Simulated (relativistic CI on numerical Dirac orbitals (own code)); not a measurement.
# What each ingredient does to the levels of Fr77+

Base calculation: Dirac-Coulomb-Breit CI, KLI orbitals optimised for each configuration, model QED (radiative potential, 1s self-energy scaled to tabulated hydrogen-like ionisation energies), unscaled Slater integrals.

CI space (outside the closed core 1s2): 2s²2p⁶, 2s²2p⁵3s, 2s²2p⁵3p, 2s²2p⁵3d, 2s2p⁶3s, 2s2p⁶3p, 2s2p⁶3d, 2s²2p⁵4s, 2s²2p⁵4p, 2s²2p⁵4d, 2s²2p⁵4f, 2s²2p⁴3s², 2s²2p⁴3s3p, 2s²2p⁵5s, 2s²2p⁴3s3d, 2s²2p⁵5p, 2s²2p⁴3p², 2s²2p⁵5d, 2s²2p⁵5f, 2s²2p⁵5g, 2s2p⁶4s, 2s2p⁶4p, 2s²2p⁴3p3d, 2s2p⁶4d, 2s2p⁶4f, 2s2p⁵3s², 2s²2p⁴3d², 2s2p⁵3s3p, 2s2p⁵3s3d, 2s2p⁵3p², 2s2p⁶5s, 2s2p⁵3p3d, 2s2p⁶5p, 2s2p⁶5d, 2s2p⁶5f, 2s2p⁶5g. Levels of other configurations are missing.

Variants: (1) P86 correlation estimate; (2) Breit term removed; (3) configuration mixing switched off. Shifts of the energy above 2s²2p⁶ ¹S0, in eV, for the lowest level and the first level of each name with at least 55 % of one term (blank where a level changes its place among those of its configuration and J or its character, or is not in the variant):

| Level | Base | Δ(1) | Δ(2) | Δ(3) |
| --- | --- | --- | --- | --- |
| 2s²2p⁶ ¹S0 | 0.0 | 0.0 | 0.0 | 0.0 |
| 2s²2p⁵3s ³P°2 | 11526.5 | +1.3 | +32.1 | -0.4 |
| 2s²2p⁵3s ¹P°1 | 11537.4 | +1.3 | +31.3 | -0.3 |
| 2s²2p⁵3p ³D3 | 12548.1 | +1.3 | +34.2 | -0.7 |
| 2s²2p⁵3p ¹P1 | 12549.0 | +1.3 | +33.0 | -0.4 |
| 2s²2p⁵3p ³P2 | 12564.9 | +1.3 | +31.0 | -0.8 |
| 2s²2p⁵3p ¹S0 | 12637.3 | +1.3 | +27.9 | +0.6 |
| 2s²2p⁵3d ³P°0 | 12744.2 | +1.1 | +27.7 | -0.7 |
| 2s²2p⁵3d ³P°1 | 12756.2 | +1.1 | +33.0 | -0.9 |
| 2s²2p⁵3d ³F°4 | 12933.5 | +1.1 | +41.2 | -1.2 |
| 2s²2p⁵3d ³D°3 | 12955.2 | +1.1 | +37.9 | -1.2 |
| 2s²2p⁵3d ¹P°1 | 12989.3 | +1.1 | +39.9 | -0.6 |
| 2s²2p⁵3s ³P°0 | 14501.1 | +1.3 | +62.0 | -0.1 |
| 2s²2p⁵3s ³P°1 | 14504.5 | +1.3 | +64.4 | -0.6 |

At this charge energies of transitions that change n are usually good to better than 1 %, and those within a shell (Δn = 0) to a few per cent.

Ionisation energy from the two ground configurations alone: base 22326 eV; Breit term removed 22369 eV. The NIST ASD value (theoretical) is 22330 eV.

LS names give the leading component of a level, which can be under half, so a name can repeat, a term be missing and a line seem to break the LS rules.

Timing: 4 timed runs behind this took 0.67 to 1.7 s of wall time each, on one thread (processor not recorded).
